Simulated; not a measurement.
Consider the atomization: `C=CSBO` → B• + 2 C• + 5 H• + O• + S•.

Gas-phase electronic energies from the program, PBE0-D4/def2-TZVP geometries. CCSD(T)/CBS is the MP2 limit (def2-TZVPP, def2-QZVPP) plus CCSD(T) − MP2 in def2-TZVPP, frozen cores. This one scheme is used for every species, atoms too. Functionals use def2-TZVPP. B3LYP here is the variant with VWN-RPA as its local correlation; programs differ in this. Open shells (•) are unrestricted, without spin–orbit coupling. Spin–orbit coupling would lower the free atoms: a little for B, C, O, S. Each species was taken in one conformer, which may not be the lowest.

```tsv
level	ΔE (eV)	difference from CCSD(T)/CBS
PBE-D4	42.91	1.28
r2SCAN-D4	42.03	0.40
PBE0-D4	42.01	0.38
B3LYP-D4	41.77	0.14
ωB97X-V	41.73	0.10
r2SCAN	41.97	0.34
B3LYP	41.42	-0.21
HF/def2-TZVPP	30.56	-11.07
MP2/def2-TZVPP	41.53	-0.10
CCSD/def2-TZVPP	39.84	-1.79
CCSD(T)/def2-TZVPP	40.56	-1.07
HF/def2-QZVPP	30.60	-11.03
MP2/def2-QZVPP	42.15	0.52
SCS-MP2/def2-QZVPP	41.80	0.17
HF/CBS(def2)	30.61	-11.02
MP2/CBS(def2)	42.59	0.96
CCSD(T)/CBS	41.63	0
```

Largest T1 diagnostic among the species: 0.014.

The D4 term adds +0.35 eV with B3LYP and +0.18 eV with PBE0; it sums over pairs of atoms, weighted by their polarisabilities, and B3LYP, whose exchange is more repulsive, gets the larger term. In def2-TZVPP, CCSD(T) changes the Hartree–Fock value by +10.00 eV (the triples alone add +0.72 eV) and MP2 changes it by +10.97 eV; breaking electron pairs costs correlation energy, which Hartree–Fock lacks. From PBE to PBE0 (25 % exact exchange), in def2-TZVPP and without D4, ΔE moves by −0.87 eV: exact exchange takes away binding that semilocal exchange gives to molecules.

For atomizations the MP2-based limit and the directly extrapolated one differ by several kJ/mol either way, and by 10 to 25 for some Ge, Se and Sn compounds, so smaller differences from it don't rank the levels.

Wall times of runs on species here (10 atoms): PBE-D4/def2-TZVPP single point, 2.4 s; PBE0-D4/def2-TZVPP single point, 2.6 s; r2SCAN-D4/def2-TZVPP single point, 4.7 s; wB97X-V/def2-TZVPP single point, 7 s; PBE0-D4/def2-TZVP relaxation, 24 s; CCSD(T)/def2-TZVPP single point, 1.9 min. They ran on 4 threads of Arm Neoverse V1. The hosts were shared with other jobs. The program was a development build.
